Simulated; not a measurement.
Species: CH₇BO, charge 0, singlet. CH7BO (SMILES CB.O).
B3LYP-D3(BJ)/def2-TZVP minimum from the program:
```
B
H 1 1.2028
H 1 1.2078 2 114.72
C 1 1.5874 2 117.67 3 143.43
H 4 1.0937 1 113.39 2 46.21
H 4 1.0955 5 106.68 1 119.44
H 4 1.0966 5 108.00 6 113.34
O 1 1.7835 2 98.81 3 -106.10
H 8 0.9662 1 107.68 2 59.86
H 8 0.9668 9 107.14 1 -116.54
```
Charge 0, spin multiplicity 1.

Total energies in cc-pVDZ, 20 correlated electrons, 3 frozen orbitals. Radicals and triplets start from unrestricted determinants; spin-orbit coupling is neglected. Cores are frozen in correlated methods. No relativity.

```json
[
 {"method": "HF", "program": "unnamed code", "energy (Eh)": "-141.48232", "minus CCSDT(Q) (mEh)": "508.94"},
 {"method": "MP2", "program": "unnamed code", "energy (Eh)": "-141.93532", "minus CCSDT(Q) (mEh)": "55.94"},
 {"method": "CCSD", "program": "unnamed code", "energy (Eh)": "-141.97842", "minus CCSDT(Q) (mEh)": "12.84"},
 {"method": "CCSD(T)", "program": "unnamed code", "energy (Eh)": "-141.98962", "minus CCSDT(Q) (mEh)": "1.65"},
 {"method": "CCSDT(Q)", "program": "unnamed code", "energy (Eh)": "-141.99126", "minus CCSDT(Q) (mEh)": "0.00"}
]
```

Rough core times of the program's runs on a shared machine: CCSD(T) under 20 s, CCSDT(Q) 10 min.
